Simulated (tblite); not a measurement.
C5H13PSi.
Atom-mapped SMILES: `[CH3:1][C@@H:2]1[CH2:3][P:4]([CH3:5])[C@@H:6]1[SiH3:7]` (hydrogens: H8, H9, H10 on C1; H11 on C2; H12, H13 on C3; H14, H15, H16 on C5; H17 on C6; H18, H19, H20 on Si7)

Cartesian coordinates in Å at the GFN2-xTB level; atoms count from 1:
```
atom  x, y, z in Å
C1    -2.040   -0.393   -0.726
C2    -0.550   -0.581   -0.497
C3    -0.161   -1.072    0.904
P4     1.353    0.031    0.955
C5     2.542   -1.057    0.030
C6     0.330    0.684   -0.486
Si7   -0.482    2.328    0.019
H8    -2.465    0.270    0.024
H9    -2.224    0.034   -1.710
H10   -2.551   -1.353   -0.667
H11   -0.180   -1.281   -1.254
H12   -0.880   -0.751    1.659
H13    0.014   -2.142    1.014
H14    2.965   -1.780    0.728
H15    3.352   -0.434   -0.349
H16    2.070   -1.583   -0.796
H17    0.910    0.827   -1.401
H18   -1.166    2.195    1.307
H19   -1.435    2.756   -1.009
H20    0.592    3.314    0.144
```

Computed values, GFN2-xTB/tblite, gas phase, harmonic and unscaled. This tight-binding method is rough: wavenumbers can miss measured ones by several per cent, in bad cases by 10 to 20. Modes of hydrogen on silicon can be 10 to 20 % off. One conformer, not necessarily the lowest.

Harmonic wavenumbers (cm⁻¹): 85.7, 139.3, 143.3, 156.8, 176.4, 210.8, 233.8, 268.9, 332.7, 431.1, 491.0, 518.9, 579.8, 683.4, 699.6, 740.8, 763.0, 777.1, 787.2, 795.4, 797.8, 863.2, 893.9, 911.2, 966.8, 987.9, 1038.6, 1080.0, 1134.0, 1145.4, 1196.3, 1217.3, 1273.6, 1311.2, 1335.9, 1408.1, 1437.8, 1446.5, 1457.4, 1495.0, 1497.4, 2243.5, 2250.8, 2260.8, 2915.2, 2931.4, 2971.6, 2980.2, 3000.0, 3003.8, 3008.4, 3017.4, 3027.7, 3033.7.

A = 2340, B = 1451, C = 1069 MHz; mass 132.052 u (most abundant isotopes); point group C1, symmetry number 1.

What is the zero-point energy?

½Σν̃ = 35277 cm⁻¹ = 100.86 kcal/mol.

What is S at 350 K and 1 bar for an ideal gas of classical rigid rotors and harmonic oscillators?

Translation 41.37, rotation 29.35, vibration 32.40: S = 103.1 cal/(mol K).

And Cp and H(350 K) − H(0)?

Cp = 45.79 cal/(mol K), of which vibrations give 37.84 (their classical limit is 54 R = 107.3); H(350 K) − H(0) = 9.18 kcal/mol without the zero-point energy, 6.39 from vibrations.

Which modes carry the vibrational entropy at 350 K?

85.7 cm⁻¹: 4.07; 139.3 cm⁻¹: 3.12; 143.3 cm⁻¹: 3.07; 156.8 cm⁻¹: 2.89; 176.4 cm⁻¹: 2.67; 210.8 cm⁻¹: 2.33 cal/(mol K); the other 48 give 14.24 together.

How do the functions run with temperature in this model?

```
 T (K)  S (cal/(mol K))  Cp (cal/(mol K))  H − H(0) (kcal/mol)  G − H(0) (kcal/mol)  ln q(vib)
    50             56.5              11.5                 0.45                -2.38       0.14
   100             66.6              18.3                 1.20                -5.47       0.94
298.15             96.2              40.1                 6.95               -21.75       5.76
373.15            106.1              48.2                10.26               -29.34       7.72
   500            121.9              59.8                17.14               -43.81      11.08
   750            149.5              75.9                34.26               -77.83      17.59
  1000            172.8              86.5                54.65              -118.19      23.69
```

q(vib) and H(0) count from the zero-point level.

Blend soft modes into free rotors: weight 1/[1 + (100 cm⁻¹/ν̃)⁴] for the oscillator and the rest for a rotor with moment μB/(μ + B), μ = h/(8π²ν), B = 10⁻⁴⁴ kg m². What vibrational entropy results?

31.59 cal/(mol K) in place of 32.40, which changes −T·S at 350 K by +0.29 kcal/mol.

What must be added to the electronic energy to get the Gibbs energy at 350 K and 1 bar?

ZPE + [H(350 K) − H(0)] − T·S = 100.86 + 9.18 − 36.09 = 73.95 kcal/mol.

Hindered rotation and anharmonicity are outside this model. Other conformers, if any are populated, would add a mixing term that is left out. The structure is chiral; the term R ln 2 for an equal mix with its mirror image is left out.

Time: 0.83 s of wall time. Hardware: one thread, Arm Neoverse V1 (aarch64), shared host with 32 logical CPUs at a one-minute load of 19. This covers the Hessian and the dipole derivatives.
